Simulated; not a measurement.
Input (PBE0/def2-TZVPD):

Input:
```yaml
crystal:
  periodic: [false, false, false]
  atoms:
    - {symbol: Hf, position_ang: [-0.00000000, -0.00000000, -0.17333918]}
    - {symbol: O, position_ang: [0.00000000, 0.00000000, 1.56005259]}
basis:
  gaussian:
    orbitals: def2-TZVPD
hamiltonian:
  xc: {name: PBE0}
magnetization: {spin_polarized: true, initial_magnetization: 2}
```

Output:

```
Functional definition: PBE0
integrals: 0.02 GiB planned
623 factors; their error is unknown
mean field: 0.25 GiB planned
mean field evaluation 1: about -3339.3653 eV, gradient 5.4e1 eV
mean field evaluation 2: about -3147.7825 eV, gradient 1.6e2 eV
mean field evaluation 4: about -3350.3881 eV, gradient 5.1e0 eV
mean field evaluation 8: about -3350.5124 eV, gradient 7.8e-2 eV
mean field evaluation 16: about -3350.5250 eV, gradient 6.1e-5 eV
mean field -3350.52504083 eV, -123.1295241829 hartree, gradient 3.6e-5 eV, S^2 2.007975; 1 other end points of the search recorded, 0 dependent functions left out
reference -3350.52506964 eV, -123.1295252419 hartree; 11, 9 occupied and 72, 74 virtual orbitals, 623 factors
Total energy: -3350.52506964 eV, -123.1295252419 hartree
```

This state (charge 0, triplet) is run at the relaxed geometry of the species with charge 0 and multiplicity 1, and is a spin state other than that species' own.
